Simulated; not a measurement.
Calculated with an electronic-structure code (gas phase, PBE0-D4/def2-TZVP geometries, no zero-point term in ΔE). CBS: MP2 limit from def2 TZ/QZ plus the TZ coupled-cluster correction, frozen cores. This one scheme is used for every species. DFT in def2-TZVPP. Each species was taken in one conformer, which may not be the lowest.

`FC(Cl)C(F)(F)F` + `C[SiH3]` → `C[SiH2]C(F)Cl` + `FC(F)F`  (formal exchange of groups at a C–C bond)

`FC(Cl)C(F)(F)F`:

Cartesian coordinates in Å:
```
F -1.485 0.438 -0.828
C -0.743 -0.084 0.170
Cl -1.024 0.788 1.666
C 0.734 -0.006 -0.235
F 1.496 -0.566 0.700
F 1.133 1.242 -0.425
F 0.907 -0.682 -1.372
H -1.017 -1.129 0.323
```

`C[SiH3]`:

Z-matrix (Å, degrees):
```
C
Si 1 1.871
H 1 1.092 2 110.8
H 1 1.092 2 110.8 3 -120.0
H 1 1.092 2 110.8 3 120.0
H 2 1.488 1 110.7 3 -179.9
H 2 1.488 1 110.7 3 -59.9
H 2 1.488 1 110.7 3 60.1
```

`C[SiH2]C(F)Cl`:

Cartesian coordinates in Å:
```
C 0.082 -1.204 1.013
Si -0.437 0.498 0.471
C 0.282 0.866 -1.261
F 1.652 0.803 -1.237
Cl -0.331 -0.338 -2.427
H -0.303 -1.960 0.326
H -0.297 -1.420 2.014
H 1.171 -1.280 1.034
H 0.089 1.552 1.380
H -1.910 0.643 0.355
H 0.002 1.840 -1.669
```

`FC(F)F`:

Z-matrix (Å, degrees):
```
C
F 1 1.331
F 1 1.331 2 108.5
F 1 1.331 2 108.5 3 -117.7
H 1 1.093 2 110.4 3 121.1
```

(1) Is it downhill or uphill in electronic energy at CCSD(T)/CBS, and by how much? (An estimate is asked.)

(2) What do these levels give: ωB97M-V, B2PLYP, PBE, HF/def2-TZVPP, HF/CBS(def2), CCSD/CBS(def2)? (Best estimate.)

Largest T1 diagnostic among the species: 0.012.

Results:

(1) Computed: Downhill: ΔE = -25.8 kJ/mol.

(2) The program gave: ωB97M-V -22.2, B2PLYP -26.5, PBE -27.0, HF/def2-TZVPP -18.5, HF/CBS(def2) -19.0, CCSD/CBS(def2) -25.4 kJ/mol.

From PBE to PBE0 (25 % exact exchange), in def2-TZVPP and without D4, ΔE moves by +3.2 kJ/mol. In def2-TZVPP, CCSD(T) changes the Hartree–Fock value by −4.0 kJ/mol (the triples alone add −0.4 kJ/mol) and MP2 changes it by −8.0 kJ/mol.

Wall-clock times of runs on species here (5 to 11 atoms): PBE0-D4/def2-TZVPP single point (4 runs), 0.65 to 3.6 s each; B97M-V/def2-TZVPP single point (3 runs), 2.5 to 8.5 s each; wB97M-V/def2-TZVPP single point (4 runs), 2.4 to 11 s each; PBE0-D4/def2-TZVP relaxation (4 runs), 2.9 to 33 s each; PBE0-D4/def2-TZVP vibrational analysis (3 runs), 11 s to 3 min each; CCSD(T)/def2-TZVPP single point (4 runs), 3.9 s to 4 min each. They ran on 4 threads of Arm Neoverse V2 or Intel Xeon at 2.7 GHz. The hosts were shared, and the program was a development build.
